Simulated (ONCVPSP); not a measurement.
u(r) = r·R(r): atom against pseudo-atom (francium (Fr))

Columns: radius, all-electron u(r) and pseudo u(r) of the 6d shell (level -0.51 eV) of francium in the configuration [Xe] 4f14 5d10 6s2 6p6 6d0.5 7s0.5; LDA (Perdew-Zunger), scalar-relativistic, ONCV scheme, ONCVPSP 4.0.1.

```tsv
r (bohr)	all-electron	pseudo
0.200	0.0320	0.0005
0.400	0.0387	0.0036
0.600	-0.0831	0.0117
0.800	-0.1264	0.0262
1.000	-0.0957	0.0477
1.200	-0.0312	0.0756
1.400	0.0409	0.1088
1.600	0.1083	0.1455
1.800	0.1664	0.1834
2.000	0.2143	0.2202
2.200	0.2530	0.2539
2.400	0.2835	0.2832
2.600	0.3073	0.3072
2.800	0.3256	0.3259
3.000	0.3394	0.3398
3.200	0.3496	0.3499
3.400	0.3569	0.3570
3.600	0.3618	0.3619
3.800	0.3649	0.3649
4.000	0.3666	0.3666
4.200	0.3671	0.3671
4.400	0.3666	0.3666
4.600	0.3654	0.3654
4.800	0.3635	0.3635
5.000	0.3611	0.3611
5.200	0.3583	0.3583
```

Question: How many radial nodes do the two functions have?

Answer: The all-electron 6d function has n − l − 1 = 3 (the table is too coarse to show those close to the nucleus); the pseudo-wave has 0, since the states of the same l below it are removed with the core.

Question: Where does each function peak?

Answer: Outermost all-electron maximum near 4.20 bohr, pseudo maximum near 4.20 bohr (to the table’s step).

Question: Is the pseudo-wave norm-conserving?

Answer: Yes: the ONCV scheme keeps the norm inside the radius equal to the all-electron one, which fixes the energy derivative of the logarithmic derivative at the level.

Timing: the ONCVPSP run behind this needed 5.7 s of wall time on one thread (processor not recorded).
